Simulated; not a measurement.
Reactions of C₅H₁₃In (`C[CH2][InH][CH](C)C`).

Program: an electronic-structure code. Geometries: PBE0-D4/def2-TZVP. ΔE: electronic, gas phase. CCSD(T)/CBS adds triple-zeta CCSD(T) − MP2 to the extrapolated MP2 energy (def2 sets, frozen cores). This one scheme is used for every species, atoms too. Functionals use def2-TZVPP. No spin–orbit coupling; open shells (•) take unrestricted orbitals. Spin–orbit coupling would lower the free atoms: a little for C; strongly for In. Elements past krypton have def2 core potentials. Bonds to As, In are less sure, by a few kJ/mol each and by 10 to 20 or more in all where they break to atoms, as the def2 sets lack core-valence functions. Scalar relativity is left out up to krypton. Each species was taken in one conformer, which may not be the lowest.

```tsv
reaction	CCSD(T)/CBS(def2) (kJ/mol)
`C[CH2][InH][CH](C)C` → 5 C• + 13 H• + In•	?
`C[CH2][InH][CH](C)C` → `C[CH](C)[InH2]` + `C=C`	120
`C[CH2][InH][CH](C)C` + `C[O][In]([OH])[OH]` → `C[O][In]([OH])[O]C(C)C` + `C[CH2][InH2]`	31
`C[CH2][InH][CH](C)C` + `[SiH3][AsH2]` → `CC[AsH][SiH3]` + `C[CH](C)[InH2]`	?
`C[CH2][InH][CH](C)C` → `C[CH2][InH2]` + `C=CC`	104
`C[CH2][InH][CH](C)C` + NH₃ → `C[CH2][InH][NH2]` + `CCC`	-61
`C[CH2][InH][CH](C)C` + H–F → `C[CH2][InH][F]` + `CCC`	-122
`C[CH2][InH][CH](C)C` + `NCS` → `CCNCS` + `C[CH](C)[InH2]`	29
`C[CH2][InH][CH](C)C` + `CCC` → `C[CH](C)[InH][CH](C)C` + `CC`	4
`C[CH2][InH][CH](C)C` + H₂ → `C[CH2][InH2]` + `CCC`	?
```

**Question.** Fill in the missing values. (An estimate is asked.)

**Answer.** The calculation gave: `C[CH2][InH][CH](C)C` → 5 C• + 13 H• + In•: +6913.7 kJ/mol; `C[CH2][InH][CH](C)C` + `[SiH3][AsH2]` → `CC[AsH][SiH3]` + `C[CH](C)[InH2]`: +6.2 kJ/mol; `C[CH2][InH][CH](C)C` + H₂ → `C[CH2][InH2]` + `CCC`: -50.4 kJ/mol.

Largest T1 diagnostic: 0.017, for `C[O][In]([OH])[OH]`.

Wall-clock times of runs on species here (2 to 22 atoms): PBE0-D4/def2-TZVPP single point (19 runs), 0.05 to 23 s each on 2 to 4 threads, plus one NVIDIA H100 GPU for 3 of the runs; PBE0-D4/def2-TZVP vibrational analysis (14 runs), 0.15 s to 10 min each on 2 to 4 threads. They ran on various AMD EPYC, Arm Neoverse and Intel Xeon processors (where recorded). Some hosts and some GPUs were shared, and the program was a development build.
